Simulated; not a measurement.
All-electron atom: W III in [Xe] 4f14 5d4. Method: scalar-relativistic Kohn-Sham, PBE, spin-polarised, spherical densities, finite nucleus; open shells are filled with parallel spins first (spin-orbit coupling, left out, can overturn this in heavy ions); Fermi nuclear charge, rms radius 5.3658 fm; computed with a radial shooting solver on a logarithmic mesh with Libxc functionals.

Unscreened Slater integrals over Kohn-Sham orbitals (eV). They are taken over the spin-up orbitals. Empty in this configuration: 6s.

F0(5d,5d): 13.234
F2(5d,5d): 6.8315
F4(5d,5d): 4.4844
F0(5d,4f): 17.188
F2(5d,4f): 3.8336
F4(5d,4f): 1.7794
G1(5d,4f): 1.4866
G3(5d,4f): 1.2754
G5(5d,4f): 0.98850
F0(5d,5p): 15.448
F2(5d,5p): 7.3727
G1(5d,5p): 8.6388
G3(5d,5p): 5.3099
F0(5d,5s): 16.054
G2(5d,5s): 5.3767
F0(5d,6s): 10.185
G2(5d,6s): 2.9671
F0(4f,4f): 41.224
F2(4f,4f): 19.864
F4(4f,4f): 12.519
F6(4f,4f): 9.0233
F0(4f,5p): 23.936
F2(4f,5p): 7.6169
G2(4f,5p): 3.4011
G4(4f,5p): 2.7270
F0(4f,5s): 27.130
G3(4f,5s): 4.2999
F0(4f,6s): 11.640
G3(4f,6s): 0.39301
F0(5p,5p): 19.557
F2(5p,5p): 10.533
F0(5p,5s): 20.971
G1(5p,5s): 13.947
F0(5p,6s): 10.937
G1(5p,6s): 0.94038
F0(5s,5s): 22.839
F0(5s,6s): 11.136
G0(5s,6s): 0.51279
F0(6s,6s): 8.8851

Derived for the open shells (J is the average intra-shell exchange parameter used in DFT+U). 5d: Racah B = F2/49 - 5 F4/441 = 0.08857 eV, C = 35 F4/441 = 0.3559 eV, C/B = 4.02, F4/F2 = 0.656, J = (F2 + F4)/14 = 0.8083 eV.

Time and hardware: the calculation behind this took 0.46 s of wall time on one thread (processor not recorded).
